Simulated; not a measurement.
Reaction (substitution at a C–C bond): `C[C](C)([GaH2])CO` + `N[SiH2]S` → `OCN[SiH2]S` + `C[CH](C)[GaH2]`

Calculated with an electronic-structure code (gas phase, PBE0-D4/def2-TZVP geometries, no zero-point term in ΔE). CBS: MP2 limit from def2 TZ/QZ plus the TZ coupled-cluster correction, frozen cores. DFT in def2-TZVPP. For Ga outer-core shells are correlated without core-valence functions, which leaves a few kJ/mol of doubt a bond. Scalar relativity is left out up to krypton. Each species was taken in one conformer, which may not be the lowest. Close contacts that the SMILES don't draw, and that count in the energies: O···Ga 2.22 Å in `C[C](C)([GaH2])CO`.

CCSD(T)/CBS gives +10.6 kcal/mol.

Q: Another level gave +10.9 kcal/mol. Which?
A. PBE/def2-TZVPP
B. SCS-MP2/def2-TZVPP
C. MP2/def2-TZVPP
D. r2SCAN-D4/def2-TZVPP

A: B. SCS-MP2/def2-TZVPP 10.9, r2SCAN-D4 9.9, PBE 6.9, MP2/def2-TZVPP 12.0 kcal/mol.

Largest T1 diagnostic among the species: 0.011.

In def2-TZVPP, CCSD(T) changes the Hartree–Fock value by +4.3 kcal/mol (the triples alone add +0.5 kcal/mol) and MP2 changes it by +5.3 kcal/mol. From PBE to PBE0 (25 % exact exchange), in def2-TZVPP and without D4, ΔE moves by +0.9 kcal/mol.

CCSD(T)/CBS has its own doubt, a few kJ/mol and more with outer-core shells, so smaller differences from it don't rank the levels.

Wall times of runs on species here (8 to 17 atoms): PBE0-D4/def2-TZVPP single point (4 runs), 2.8 to 4.4 s each on 2 to 4 threads, plus one NVIDIA H100 GPU for one of the runs; PBE0-D4/def2-TZVP vibrational analysis (2 runs), 75 s to 2.5 min each on 2 to 4 threads. They ran on various AMD EPYC and Arm Neoverse processors. The hosts and some GPUs were shared with other jobs. The program was a development build.
